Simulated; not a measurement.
Program: an electronic-structure code.

input.yaml

```yaml
crystal:
  periodic: [false, false, false]
  atoms:
    - { symbol: Si, position_ang: [0.013799, -0.094745, -0.140698] }
    - { symbol: "N", position_ang: [-0.098094, -0.245241, 1.607016] }
    - { symbol: H, position_ang: [-1.081406, -0.306783, 1.94858] }
    - { symbol: H, position_ang: [0.310182, 0.575042, 2.104844] }
    - { symbol: C, position_ang: [1.818687, 0.026483, -0.587745] }
    - { symbol: H, position_ang: [2.368651, -0.843157, -0.217433] }
    - { symbol: H, position_ang: [1.954927, 0.074357, -1.671823] }
    - { symbol: H, position_ang: [2.276977, 0.920971, -0.15646] }
    - { symbol: O, position_ang: [-0.686744, 1.323142, -0.741979] }
    - { symbol: Si, position_ang: [-2.36847, 1.488994, -0.661257] }
    - { symbol: H, position_ang: [-2.893632, 1.212936, 0.663049] }
    - { symbol: H, position_ang: [-2.672771, 2.858695, -1.002343] }
    - { symbol: H, position_ang: [-3.052863, 0.611139, -1.589883] }
    - { symbol: C, position_ang: [-0.784953, -1.625824, -0.860279] }
    - { symbol: H, position_ang: [-1.802477, -1.772964, -0.486838] }
    - { symbol: H, position_ang: [-0.834483, -1.576627, -1.951906] }
    - { symbol: H, position_ang: [-0.20513, -2.513518, -0.592645] }
basis:
  gaussian: { orbitals: STO-3G }
hamiltonian:
  xc: pbe0
  dispersion: d4
md:
  timestep: 0.5
  n_steps: 25
  ensemble: nvt_langevin
  temperature: 50.0
  initial_velocities: maxwell_boltzmann
  seed: 1074
  masses: [{ species: H, mass: 2.014 }]
  temperature_schedule: [{ n_steps: 500, end_temperature: 100.0 }]
```

Launched with:

```bash
$ dft run input.yaml --threads 1 --pin off --max-ram 2048MiB --backend cpu --events-out ev --progress --plain --runs-dir out
```

What happens when this is run?

The input was rejected before any iteration.

```
Error: invalid value for `md.temperature_schedule`: takes 500 steps (the sum of its n_steps), more than the run's md.n_steps: 25 — raise that, or shorten the schedule
```

The PBE0-D4/STO-3G dynamics run behind this (17 atoms in its input) lasted 0.02 s of wall time on one thread of Intel Xeon 6975P-C (Granite Rapids). The host was shared with other jobs. The program was a development build.
